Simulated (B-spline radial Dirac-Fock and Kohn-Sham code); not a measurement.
**Compton profile of Pa**

System: atomic protactinium, configuration 1s2 2s2 2p6 3s2 3p6 3d10 4s2 4p6 4d10 4f14 5s2 5p6 5d10 5f3 6s2 6p6 6d1 7s1 (an excited configuration).

The computed values come from a B-spline atomic structure program: the impulse approximation on Dirac-Fock densities. pz is in atomic units of momentum; subshell profiles are per electron, for a selection of subshells; open shells are spread over both j values by their weights.

```
 pz   J total   J 6s1/2   J 6p1/2   J 7s1/2
  0     13.21     0.594     0.408      2.08
0.1     12.85     0.583     0.408      1.74
0.2     12.06     0.553     0.407      1.04
0.3     11.30     0.506     0.404     0.458
0.4     10.72     0.447     0.396     0.173
0.5     10.24     0.382     0.381    0.0845
0.6     9.769     0.317     0.360    0.0707
0.8     8.771     0.200     0.299    0.0645
  1     7.816     0.118     0.224    0.0416
1.2     7.028    0.0723     0.153    0.0211
1.4     6.432    0.0526    0.0970   0.00987
1.6     5.986    0.0473    0.0587   0.00536
1.8     5.632    0.0468    0.0363   0.00412
  2     5.322    0.0461    0.0251   0.00397
2.5     4.593    0.0350    0.0195   0.00346
  3     3.908    0.0196    0.0185   0.00207
  4     2.921   0.00585   0.00898  0.000524
  5     2.409   0.00508   0.00298  0.000406
  7     1.783   0.00228   0.00181  0.000193
 10     1.071  0.000594  0.000632  4.70e-05
 15    0.5282  0.000276  0.000179  2.21e-05
 20    0.3021  6.28e-05  0.000112  4.97e-06
 30    0.1214  4.11e-05  1.36e-05  3.25e-06
 40   0.05825  1.08e-05  1.04e-05    < 1e-6
 60   0.01911  1.70e-06  5.06e-06    < 1e-6
100  0.004482  1.04e-06    < 1e-6    < 1e-6
```

J(0) = 13.21. The 7s1/2 subshell gives the largest part, 16 %.

Mean momentum ⟨p⟩ by subshell (a.u.): 1s1/2 109, 2s1/2 38.8, 2p1/2 50.3, 2p3/2 40.8, 3s1/2 19.2, 3p1/2 22.9, 3p3/2 20.0, 3d3/2 24.1, 3d5/2 23.2, 4s1/2 10.3, 4p1/2 11.6, 4p3/2 10.4, 4d3/2 11.6, 4d5/2 11.3, 4f5/2 12.3, 4f7/2 12.1, 5s1/2 5.04, 5p1/2 5.42, 5p3/2 4.87, 5d3/2 4.89, 5d5/2 4.73, 5f5/2 3.10, 5f7/2 2.97, 6s1/2 2.08, 6p1/2 2.10, 6p3/2 1.79, 6d3/2 1.02, 6d5/2 0.966, 7s1/2 0.510.
